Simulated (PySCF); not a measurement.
**Computed spin Hamiltonian**

C2H7O3Si (doublet state).
Structure used (GFN2-xTB), in Å, numbered top down from 1:
```xyz
13
C2H7O3Si angstrom
O     -1.813   -0.222    1.075
C     -1.587    0.481   -0.088
O     -2.672    0.540   -0.926
C     -0.255    0.271   -0.763
O      0.657   -0.168    0.198
Si     2.271   -0.322    0.067
H     -0.945   -0.489    1.411
H     -3.448    0.295   -0.408
H     -0.343   -0.478   -1.571
H      0.081    1.207   -1.226
H      2.621   -1.298   -0.966
H      2.542   -0.779    1.421
H      2.887    0.963   -0.270
```

The hyperfine couplings belong to this conformer and change with its torsions.

Identity: `O[C](O)CO[SiH3]` [radical].

Computed, not measured: UKS B3LYP, pcH-1 on C H O Si, non-relativistic, mean-field spin-orbit, GIAO (PySCF). Geometry: GFN2-xTB, one conformer, isolated molecule. The geometry wasn't refined by DFT: couplings that depend on bond lengths, twists or pyramidal angles can differ widely from those at the functional's own minimum. No stability test was run, so a lower SCF solution isn't excluded.

- g1, g2, g3: 2.00201, 2.00347, 2.00404
- g_iso: 2.00317
- Form of g: rhombic: the two nearest values differ by 28 % of g3 − g1
- ⟨S²⟩: 0.7528 (exact 0.7500)

Isotropic coupling and dipolar principal values T1 to T3, in MHz; ρ(0) is the spin density at the nucleus:

| atom | isotope | a_iso | of which spin–orbit | T1 | T2 | T3 | Mulliken spin population | ρ(0) (bohr⁻³) |
| --- | --- | --- | --- | --- | --- | --- | --- | --- |
| O1 | 17O | -44.2 | 0.0 | -51.2 | 24.6 | 26.6 | 0.09 | 0.0730 |
| C2 | 13C | 304.1 | 0.0 | -72.7 | -71.9 | 144.6 | 0.78 | 0.2705 |
| O3 | 17O | -34.0 | 0.0 | -48.1 | 22.7 | 25.4 | 0.08 | 0.0562 |
| C4 | 13C | 32.4 | 0.0 | -5.0 | -2.6 | 7.7 | -0.04 | 0.0288 |
| O5 | 17O | 2.1 | 0.0 | -1.2 | 0.5 | 0.7 | 0.00 | -0.0035 |
| Si6 | 29Si | -0.3 | 0.0 | -0.2 | 0.1 | 0.1 | 0.00 | 0.0004 |
| H7 | 1H | -5.8 | 0.0 | -11.8 | -6.9 | 18.7 | 0.01 | -0.0013 |
| H8 | 1H | -9.2 | 0.0 | -11.0 | -7.5 | 18.5 | 0.00 | -0.0021 |
| H9 | 1H | 77.1 | 0.0 | -4.9 | -3.2 | 8.1 | 0.07 | 0.0173 |
| H10 | 1H | 45.2 | 0.0 | -6.7 | -4.9 | 11.6 | 0.01 | 0.0101 |
| H11 | 1H | 0.1 | 0.0 | -0.8 | -0.6 | 1.4 | 0.00 | 0.0000 |
| H12 | 1H | 0.2 | 0.0 | -0.7 | -0.7 | 1.4 | 0.00 | 0.0000 |
| H13 | 1H | 0.1 | 0.0 | -0.8 | -0.7 | 1.6 | 0.00 | 0.0000 |

The largest Mulliken spin populations are on C2 (+0.78), O1 (+0.09), O3 (+0.08) and H9 (+0.07). C2 is the only atom above +0.15. The angles at C2 add up to 346.4°, so it is slightly pyramidal.

Under fast tumbling the dipolar parts average out, and these isotropic splittings remain: 2 × 1H (H9/H10, I = 1/2, 3 lines) with 2.18 mT and 2 × 1H (H7/H8, I = 1/2, 3 lines) with 0.27 mT.

Nuclei that the bonding pattern makes equivalent are averaged, as if the motion that swaps them (rotation, inversion, ring flip) were fast. The 1H value of +61.2 MHz is a mean of couplings from 45.2 to 77.1 MHz in this one geometry, not an average over conformers.

The 13C coupling of C2 (304.1 MHz) shows only in satellite lines or after enrichment, since that isotope makes up about 1.07 % of natural carbon.

The 17O coupling of O1/O3 (mean -39.1 MHz) shows only in satellite lines or after enrichment, since that isotope makes up about 0.038 % of natural oxygen.

The spin density at the nucleus, in bohr⁻³, is negative for O5 (-0.0035) and H7/H8 (-0.0017), for instance. A restricted open-shell determinant has no negative spin density anywhere; here it arises because α and β orbitals differ (spin polarisation).

Run time: the PySCF run behind this (13 atoms in its input) took 69 s (wall time) on one thread of Arm Neoverse N1, with a peak memory of 0.87 GiB. The host was shared with other jobs.
